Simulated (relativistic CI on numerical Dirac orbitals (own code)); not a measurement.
## Electric-dipole lines of Lr²²⁺

Computed by Dirac-Coulomb-Breit CI, orbitals from a KLI potential per configuration, model QED, unscaled Slater integrals (own radial code, finite nucleus).

Configurations in the expansion (outside the closed core [Xe] 4f14): 5d¹⁰5f6s², 5d¹⁰5f²6s, 5d¹⁰5f6s6p, 5d¹⁰6s²6p, 5d¹⁰5f6s6d, 5d¹⁰6s6p², 5d¹⁰6s²5g, 5d⁹5f²6s², 5d¹⁰5f²6d, 5d¹⁰6s²6d, 5d¹⁰5f6s6f, 5d¹⁰5f³, 5d⁹5f⁴. Double excitations out of closed p, d and f shells are left out; levels of such configurations are missing from the list, as are those of other unlisted configurations, and high levels can miss mixing partners.

| λ vac (nm) | Lower | Upper | A (s⁻¹) | log gf | S velocity/length |
| --- | --- | --- | --- | --- | --- |
| 8.2010 | 5d¹⁰5f6s² ²F°7/2 [2] | 5d¹⁰6s²5g ²G9/2 [199] | 1.25e+11 | 0.10 | 0.63 |
| 9.5781 | 5d¹⁰5f6s² ²F°7/2 [2] | 5d¹⁰6s²6d ²D5/2 [100] | 1.75e+11 | 0.16 | 0.81 |
| 9.6502 | 5d¹⁰5f²6s ²I11/2 [23] | 5d¹⁰5f6s6d ²G°9/2 [145] | 2.45e+11 | 0.53 | 0.89 |
| 9.7111 | 5d¹⁰5f²6s ⁴H9/2 [8] | 5d¹⁰5f6s6d ⁴G°7/2 [116] | 1.45e+11 | 0.21 | 0.88 |
| 9.7343 | 5d¹⁰5f²6s ⁴H13/2 [14] | 5d¹⁰5f6s6d ⁴G°11/2 [121] | 1.99e+11 | 0.53 | 0.88 |
| 9.7411 | 5d¹⁰5f²6s ²I13/2 [20] | 5d¹⁰5f6s6d ²H°11/2 [137] | 2.62e+11 | 0.65 | 0.87 |
| 9.7476 | 5d¹⁰5f6s² ²F°5/2 [1] | 5d¹⁰6s²6d ²D3/2 [99] | 1.91e+11 | 0.04 | 0.77 |
| 9.8836 | 5d¹⁰5f²6s ⁴H9/2 [4] | 5d¹⁰5f6s6d ⁴G°7/2 [105] | 2.22e+11 | 0.42 | 0.89 |
| 9.9090 | 5d¹⁰5f²6s ⁴H7/2 [3] | 5d¹⁰5f6s6d ⁴G°5/2 [102] | 2.10e+11 | 0.27 | 0.89 |
| 12.005 | 5d¹⁰6s²6p ²P°1/2 [28] | 5d¹⁰6s²6d ²D3/2 [99] | 5.27e+11 | 0.66 | 0.87 |
| 12.281 | 5d¹⁰5f6s6p ⁴G7/2 [59] | 5d¹⁰5f6s6d ⁴H°9/2 [106] | 3.17e+11 | 0.86 | 0.97 |
| 14.864 | 5d¹⁰5f6s² ²F°5/2 [1] | 5d¹⁰5f6s6p ²D3/2 [91] | 7.34e+10 | -0.01 | 0.59 |
| 15.103 | 5d¹⁰5f6s² ²F°7/2 [2] | 5d¹⁰5f6s6p ²D5/2 [94] | 1.79e+11 | 0.57 | 0.58 |
| 15.198 | 5d¹⁰5f6s² ²F°5/2 [1] | 5d¹⁰5f6s6p ²F5/2 [90] | 5.67e+10 | 0.07 | 0.57 |
| 15.198 | 5d¹⁰5f6s² ²F°5/2 [1] | 5d¹⁰5f6s6p ²D3/2 [89] | 1.10e+11 | 0.18 | 0.58 |
| 15.231 | 5d¹⁰5f6s² ²F°5/2 [1] | 5d¹⁰5f6s6p ²G7/2 [88] | 1.73e+11 | 0.68 | 0.58 |
| 15.243 | 5d¹⁰5f6s² ²F°7/2 [2] | 5d¹⁰5f6s6p ²G9/2 [93] | 1.76e+11 | 0.79 | 0.58 |
| 15.432 | 5d¹⁰5f6s² ²F°7/2 [2] | 5d¹⁰5f6s6p ²F7/2 [92] | 1.66e+11 | 0.68 | 0.58 |
| 15.596 | 5d¹⁰5f6s² ²F°5/2 [1] | 5d¹⁰5f6s6p ²F5/2 [84] | 1.10e+11 | 0.38 | 0.58 |
| 18.818 | 5d¹⁰5f6s6p ⁴G11/2 [85] | 5d¹⁰5f6s6d ⁴H°13/2 [132] | 1.50e+11 | 1.05 | 0.91 |

Terms are leading LS components. Brackets give the number of a level in order of energy, since labels repeat. The list gives strong lines, with weight on those to low levels, among the lowest 200 of 1385 levels, so that lines to higher ones, which can be the strongest, are missing. Levels whose partners in the same complex of configurations lie outside the list can be far off, and so can their lines. Rates are taken at the computed energies, electric ones in the length gauge. A velocity-to-length ratio far from 1 marks an uncertain rate.

At this charge transitions that keep the count of f electrons are usually good to a few per cent. Terms inside the open d or f shell come out 10 to 20 % too wide with unscaled integrals. Levels that differ in their count of f electrons can be misplaced by several ten thousand cm⁻¹, since the correlation energy of f electrons is missing or only estimated; rates across such gaps can be off by orders of magnitude.

Question: From the table, what is the radiative lifetime of 5d¹⁰6s²6d ²D3/2?

Answer: The listed rates from this level add up to about 7.18e+11 s⁻¹, 99 % of its decay; with all channels τ = 1.39e-12 s.

LS names give the leading component of a level, which can be under half, so a name can repeat, a term be missing and a line seem to break the LS rules.

The run behind this took 1.3 s of wall time on one thread of Intel Xeon 6975P-C (Granite Rapids). The host was shared with other jobs.
